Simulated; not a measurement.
Values are calculated unless marked as measured or tabulated.
Species: the californium ion Cf+. Configuration: [Rn] 5f10 6f1 (not the ground configuration). Code: a radial shooting solver on a logarithmic mesh with Libxc functionals. Model: scalar-relativistic Kohn-Sham, r2SCAN, spin-polarised, spherical densities, finite nucleus; open shells are filled with parallel spins first (spin-orbit coupling, left out, can overturn this in heavy ions); meta-GGA in the generalised Kohn-Sham scheme; Fermi nuclear charge, rms radius 5.84 fm (estimated from 0.836 A^(1/3) + 0.57 fm).

Normalised radial functions P(r) = r R(r), r in bohr:

```
   r/bohr * 6p down, o 5f down, + 7s up (the largest magnitude, 0.937, reaches the edge; | marks zero, & curves that meet)
 0.002908                             &+
 0.004102                             o&
 0.005786                             o&
 0.008228                             o+*
  0.01161                             &  *
  0.01637                            +o   *
  0.02328                           + o    *
  0.03283                           + o    *
  0.04632                            +|o*
  0.06586                          *  |+o
   0.0929                      *      |  +  o
    0.131                         *   |+        o
   0.1863                          +  |    *        o
   0.2628                          +  |        *   o
   0.3707                           * | o+
   0.5271             o *             |    +
   0.7436  o                      *+  |
    1.049  o                 +        |                 *
    1.491          o                 +|                         *
    2.104                  o          |           +     *
    2.968                        o    |      *          +
     4.22                           o |*            +
    5.952                             &     +
    8.396                             &+
    11.94                             &
    16.84                             &
    23.75                             &
```

6p down: eigenvalue -34.859 eV, 4 radial nodes at r = 0.0546, 0.155, 0.353, 0.789 bohr, <r> = 1.66 bohr, 90 % of the charge inside 2.40 bohr. 5f down: eigenvalue -13.023 eV, 1 radial node at r = 0.385 bohr, <r> = 1.20 bohr, 90 % of the charge inside 1.97 bohr. 7s up (empty): eigenvalue -11.620 eV, 6 radial nodes at r = 0.0137, 0.0570, 0.147, 0.320, 0.672, 1.55 bohr, <r> = 3.44 bohr, 90 % of the charge inside 5.00 bohr.

Cost: the calculation behind this took 0.56 s (wall time) on one thread (processor not recorded).
